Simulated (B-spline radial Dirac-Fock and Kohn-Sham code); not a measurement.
**Elastic scattering of 1.68 keV electrons by neutral curium**

Calculated with a B-spline atomic structure program, using relativistic (Dirac) partial waves in the static field of the Dirac-Fock atom with Furness-McCarthy exchange, without polarisation or absorption potentials.

Input file task.json (cfg lists n, l and occupation; rrms is the nuclear radius in fm):

```json
{"items": [{
  "Z": 96,
  "q": 0,
  "cfg": [[1, 0, 2], [2, 0, 2], [2, 1, 6], [3, 0, 2], [3, 1, 6], [3, 2, 10], [4, 0, 2], [4, 1, 6], [4, 2, 10], [4, 3, 14], [5, 0, 2], [5, 1, 6], [5, 2, 10], [5, 3, 7], [6, 0, 2], [6, 1, 6], [6, 2, 1], [7, 0, 2]],
  "A": 247,
  "rrms": 5.8153,
  "do": "elastic",
  "energies": [[1680.0, 0]],
  "theta": [5, 10, 15, 20, 25, 30, 35, 40, 45, 50, 55, 60, 65, 70, 75, 80, 85, 90, 95, 100, 105, 110, 115, 120, 125, 130, 135, 140, 145, 150, 155, 160, 165, 170, 175]
}]}
```

Run with: `python xray2_run.py task.json out`

```
θ (°)  dσ/dΩ (a₀²/sr)  Sherman function
    5            88.8             0.000
   10            15.8            -0.003
   15            4.70            -0.004
   20            2.18             0.005
   25            1.24             0.022
   30           0.787             0.035
   35           0.529             0.029
   40           0.363            -0.006
   45           0.252            -0.065
   50           0.183            -0.124
   55           0.145            -0.135
   60           0.132            -0.072
   65           0.131             0.031
   70           0.131             0.126
   75           0.121             0.200
   80          0.0972             0.260
   85          0.0638             0.311
   90          0.0316             0.309
   95          0.0139            -0.139
  100          0.0204            -0.596
  105          0.0520            -0.355
  110          0.0994            -0.199
  115           0.145            -0.113
  120           0.171            -0.058
  125           0.165            -0.018
  130           0.125             0.018
  135          0.0677             0.057
  140          0.0180             0.067
  145         0.00676            -0.751
  150          0.0583            -0.227
  155           0.182            -0.115
  160           0.366            -0.070
  165           0.579            -0.045
  170           0.779            -0.027
  175           0.922            -0.013
```

The total elastic cross section is 11.0 a₀², the first transport cross section 1.80 a₀² and the second, weighted with (3/2) sin²θ, 1.76 a₀². The mean deflection is ⟨1 − cos θ⟩ = 0.164, and 6.8 % of the collisions scatter beyond 90°.

On this grid of angles the cross section has minima near 95°, 145°, from interference among the few low partial waves with large phase shifts.
